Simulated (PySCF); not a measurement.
**C2H9FGeOSi**

C2H9FGeOSi is a small molecule, neutral, singlet. The structure, one conformer, was relaxed in the gas phase by PBE0-D3(BJ)/def2-SVP. No frequency run checks that it is a minimum.

SMILES: [CH3][Ge]([CH3])([F])[O][SiH3]

```csv
atom,x (Å),y (Å),z (Å)
Ge1,-0.123,-0.221,0.543
C2,1.473,0.563,1.291
C3,-1.799,0.009,1.462
O4,-0.327,0.334,-1.125
Si5,0.266,-0.167,-2.592
F6,0.178,-1.938,0.385
H7,2.340,0.285,0.674
H8,1.635,0.204,2.317
H9,1.383,1.659,1.304
H10,-1.731,-0.381,2.488
H11,-2.587,-0.534,0.922
H12,-2.064,1.075,1.499
H13,-0.473,-1.361,-3.100
H14,0.100,0.956,-3.560
H15,1.720,-0.509,-2.494
```

Shieldings: GIAO PBE0/pcSseg-1. Shifts are against computed references at the same level: C TMS (σ 184.4 ppm), H TMS (σ 31.27 ppm), Si TMS (σ 352.0 ppm). Core levels by delta-SCF with SCAN, pcX-2 on the ionised atom and pcseg-1 elsewhere, spin-free X2C (2p3/2 is the spin-free 2p value less a third of a first-order spin-orbit splitting); from the vacuum level, for chosen atoms.

(1) Give the NMR and core-level values of the distinct atoms.

(2) By CAM-B3LYP/def2-SVPD (TDDFT singlets, Tamm-Dancoff triplets, ionisation by delta-SCF), where does absorption start, and what does vertical ionisation take?

## Answers

(1) 
```tsv
atoms	bonded to	σ (ppm)	δ (ppm)	core level (eV)
Ge1	2 C + 1 F + 1 O	1205.0	-	-
C2	1 Ge + 3 H	184.0	0.4	1s 290.70
C3	1 Ge + 3 H	183.6	0.8	1s 290.73
O4	1 Ge + 1 Si	289.8	-	1s 537.32
Si5	1 O + 3 H	389.4	-37.4	2p3/2 107.19
F6	1 Ge	343.5	-	1s 690.90
H7 H8 H9	1 C	30.72	0.55	-
H10 H11 H12	1 C	30.70	0.56	-
H13 H14 H15	1 Si	26.24	5.02	-
```

Values are those of this one static structure, with the three H of a rotating XH3 group averaged; atoms that internal rotation interchanges would show their mean in an NMR spectrum.

(2) The lowest singlet lies at 7.31 eV (f 0.018), the strongest of the first 6 at 8.54 eV (f 0.110), the lowest triplet at 6.93 eV; vertical ionisation takes 10.44 eV.

Shieldings and excitations lack spin-orbit coupling, which matters at and next to atoms heavier than Zn.

Time and hardware: 3 timed runs behind this (inputs of 15 atoms) took 32 s to 5.2 min of wall time each, on one thread of Intel Xeon Platinum 8488C. Of these: PBE0/pcSseg-1 NMR shielding, 32 s; TDDFT CAM-B3LYP/def2-SVPD, 5.2 min. This isn't a like-for-like benchmark. The hosts were shared, so the times are rough.
